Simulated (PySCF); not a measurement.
# Finite-field polarisability of P²⁺ (phosphorus, charge +2)

[Ne] 3s2 3p1, 2P determinant. Calculation: PySCF 2.14, in x2c-TZVPPall with one added diffuse shell each of s, p, d type (6s6p4d1f, 51 functions); scalar relativity by spin-free X2C-1e. Frozen: [Ne]. Energy changes in a uniform field (μhartree):

```csv
axis,F (au),HF,MP2,CCSD,CCSD(T)
x,0.0045,-98.594,-95.502,-94.263,-94.152
x,0.009,-394.387,-382.025,-377.066,-376.625
y,0.0047,-99.651,-97.141,-95.278,-95.212
y,0.0094,-398.678,-388.642,-381.188,-380.924
```

By symmetry the remaining axis equals x.

(1) Derive α along x at CCSD(T) from the two fields.

(2) And the mean polarisability at each level?

Answers

(1) With ΔE = −αF²/2 − γF⁴/24, α = −(16 ΔE(F) − ΔE(2F))/(6F²) = 9.299 bohr³.

(2) The components xx, yy, zz at CCSD(T) are 9.299, 8.620, 9.299, the third axis being equal by symmetry to one of the two computed. Means: HF 9.499, MP2 9.220, CCSD 9.082, CCSD(T) 9.073 bohr³.
